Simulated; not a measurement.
CH3BClFO, SMILES `OB(Cl)CF`. Charge 0, multiplicity 1. Geometry: relaxed with PBE0-D4/def2-TZVP. It is one conformer, not always the lowest.

```xyz
8

O    -1.508   -0.688    0.511
B    -0.656    0.312    0.203
Cl   -1.250    1.951    0.340
C     0.824    0.018   -0.268
F     1.567    1.146   -0.540
H    -1.137   -1.570    0.421
H     0.809   -0.608   -1.171
H     1.351   -0.560    0.504
```

Task: What is the dipole moment at PBE/def2-TZVPP? (Best estimate.)

Result: Computed: 3.30 D, with components (0.36, -3.28, -0.01) D in this frame, pointing from negative to positive charge.

Task: And with r2SCAN, B3LYP, ωB97M-V? (Best estimate.)

Result: The calculation gave: r2SCAN 3.42 D, B3LYP 3.42 D, ωB97M-V 3.44 D.

Task: Give the Mulliken charges with PBE, r2SCAN, ωB97M-V in def2-TZVPP. (An estimate is asked.)

Result: The calculation gave: 
| atom | PBE | r2SCAN | ωB97M-V |
| --- | --- | --- | --- |
| O1 | -0.19 | -0.26 | -0.22 |
| B2 | 0.15 | 0.24 | 0.16 |
| Cl3 | -0.13 | -0.14 | -0.12 |
| C4 | -0.01 | 0.08 | 0.01 |
| F5 | -0.20 | -0.24 | -0.23 |
| H6 | 0.20 | 0.21 | 0.19 |
| H7 | 0.09 | 0.06 | 0.11 |
| H8 | 0.09 | 0.06 | 0.10 |

B3LYP here is the variant with VWN-RPA as its local correlation; programs differ in this.

Wall-clock times of runs on this molecule (8 atoms): PBE0-D4/def2-TZVPP single point, 3 s; B97M-V/def2-TZVPP single point, 10 s; wB97M-V/def2-TZVPP single point, 12 s; PBE0-D4/def2-TZVP relaxation, 34 s; PBE0-D4/def2-TZVP vibrational analysis, 2 min. They ran on 2 threads of Arm Neoverse V2. The hosts were shared, and the program was a development build.
